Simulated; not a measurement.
A structure relaxed at PBE-D4/def2-SVPD, charge -2, singlet:

```xyz
20

B    -1.9149    0.1712    0.0111
B    -0.8206    1.4272    0.0962
B    -0.1400   -0.2621   -0.1239
B     0.0812   -0.5713    1.6709
B     0.4116    0.9698    1.1254
B    -1.3006    0.6290    1.6734
B    -1.3561   -1.0658    0.9819
C     0.6908   -0.8689   -1.3838
C     1.9629   -0.0743   -1.7170
H    -2.9462    0.1540   -0.6626
H    -0.9032    2.5038   -0.4970
H     0.0347   -0.9000   -2.2856
H     0.9674   -1.9296   -1.1763
H     2.5412   -0.4852   -2.5822
H     1.7058    0.9817   -1.9436
H     2.6367   -0.0438   -0.8349
H     0.7794   -1.2331    2.4405
H     1.3953    1.6489    1.4215
H    -1.9201    1.1035    2.6308
H    -1.9052   -2.1549    1.1554
```

(1) Give its formula, name or SMILES.

(2) Summarise the bond lengths by kind (pairs closer than 1.2 times the sum of covalent radii, bridged metal pairs left out).

Answers

(1) [closo-1-(Et)B7H6]2- (C2H11B7²⁻).

(2) 15 × B–B 1.67 to 1.84 Å; 1 × B–C 1.63 Å; 1 × C–C 1.54 Å; 6 × B–H 1.23 to 1.24 Å; 5 × C–H 1.11 to 1.12 Å.

A multiply charged anion in the gas phase is held together partly by the finite basis. The highest occupied level of the charge -2 singlet lies above zero (up to 3.46 eV). The electron is either unbound and held by the finite basis, or the level is raised by self-interaction error.

The PBE-D4/def2-SVPD relaxation behind this (20 atoms in its input) needed 14 s of wall time on 4 threads of Arm Neoverse V2. The command was `dft run in.yaml --threads 4 --pin off --events-out ev --progress --plain --max-ram 4787MiB`. The host was shared with other jobs. The program was a development build.
